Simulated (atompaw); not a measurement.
## Co (Z = 27): PAW (atompaw) pseudisation with LDA (PW92), scalar-relativistic reference atom.

* Element: cobalt (Co)
* Generator: atompaw 4.2.0.5
* Type: PAW
* Functional: LDA (PW92)
* Relativity: scalar-relativistic
* Frozen core: [Ne]
* Valence charge: 17
* Reference configuration: 3s2 3p6 3d7 4s0 4p0 (charge +2)
* Partial waves: 3s (bound): rc 0.85 bohr; 4s (bound, empty): rc 1.10 bohr; 3p (bound): rc 1.25 bohr; 4p (bound, empty): rc 1.70 bohr; 3d (bound): rc 1.00 bohr; 3d channel at -1.65 Ry: rc 1.70 bohr
* Local potential: vpsmatchnc scheme with l = 3 at 1 Ry, radius 1.30 bohr
* Core correction: smooth core density matched at 1.40 bohr
* Augmentation charge: sinc compensation charge, radius 1.70 bohr; PAW radius 1.70 bohr; waves and projectors: custom polynom2 7 10 vanderbiltortho

**Question.** Does this generation succeed?

**Answer.** No. atompaw 4.2.0.5 stopped with "atompaw: The overlap operator has at least one negative eigenvalue!": the overlap operator built from these waves and projectors is not positive definite.

The atompaw run behind this lasted 1.1 s of wall time on one thread (processor not recorded).
